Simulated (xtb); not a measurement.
C2H (SMILES [C]#C), doublet, at a GFN2-xTB geometry.

The xtb input:
```
$ xtb mol.xyz --gfn 1 --uhf 1 --alpb water --json

# file mol.xyz
3

C     -0.00000000    -0.00000000    -0.46866096
C      0.00000000     0.00000000     0.72327087
H     -0.00000000    -0.00000000    -1.52765945
```

Q: What does this run give for the dipole moment, partial charges in atom order, total energy?

A: 
```json
{
 "dipole_moment": "0.77 D",
 "partial_charges_in_atom_order": "C1 -0.08, C2 -0.03, H3 0.10",
 "total_energy": "-4.5584 Eh"
}
```
